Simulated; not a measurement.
Reactions of CH8GeSSi, SMILES `[SiH3]S[CH2][GeH3]`.

Calculated with an electronic-structure code (gas phase, PBE0-D4/def2-TZVP geometries, no zero-point term in ΔE). CCSD(T)/CBS adds triple-zeta CCSD(T) − MP2 to the extrapolated MP2 energy (def2 sets, frozen cores). This one scheme is used for every species. DFT in def2-TZVPP. For Ga, Ge outer-core shells are correlated without core-valence functions, which leaves a few kJ/mol of doubt a bond. Scalar relativity is left out up to krypton. One conformer a species, not always the lowest.

```json
{"reaction": "`[SiH3]S[CH2][GeH3]` + silanol → `[SiH3]OCS[SiH3]` + GeH₄", "B2PLYP (kJ/mol)": "66", "ωB97M-V (kJ/mol)": "64", "CCSD(T)/CBS(def2) (kJ/mol)": "74"}
{"reaction": "`[SiH3]S[CH2][GeH3]` + `[Cl][GaH2]` → `[Cl][GaH][GeH3]` + `CS[SiH3]`", "B2PLYP (kJ/mol)": "-61", "ωB97M-V (kJ/mol)": "-58", "CCSD(T)/CBS(def2) (kJ/mol)": "-57"}
{"reaction": "`[SiH3]S[CH2][GeH3]` + `NBO` → `OBN[SiH3]` + `S[CH2][GeH3]`", "B2PLYP (kJ/mol)": "9", "ωB97M-V (kJ/mol)": "10", "CCSD(T)/CBS(def2) (kJ/mol)": "10"}
{"reaction": "`[SiH3]S[CH2][GeH3]` + `N[SiH](Cl)Cl` → `[SiH3]N[SiH](Cl)Cl` + `S[CH2][GeH3]`", "B2PLYP (kJ/mol)": "1", "ωB97M-V (kJ/mol)": "1", "CCSD(T)/CBS(def2) (kJ/mol)": "2"}
{"reaction": "`[SiH3]S[CH2][GeH3]` + `BCC#C` → `C#CC[SiH3]` + `BS[CH2][GeH3]`", "B2PLYP (kJ/mol)": "-50", "ωB97M-V (kJ/mol)": "-48", "CCSD(T)/CBS(def2) (kJ/mol)": "-48"}
```

Largest T1 diagnostic: 0.013, for `BS[CH2][GeH3]`.

Wall times of runs on species here (4 to 13 atoms): PBE0-D4/def2-TZVPP single point (15 runs), 0.6 to 4.6 s each; PBE0-D4/def2-TZVP vibrational analysis (14 runs), 6 s to 3.5 min each. They ran on 2 to 4 threads of various AMD EPYC, Arm Neoverse and Intel Xeon processors (where recorded). Some hosts were shared with other jobs. The program was a development build.
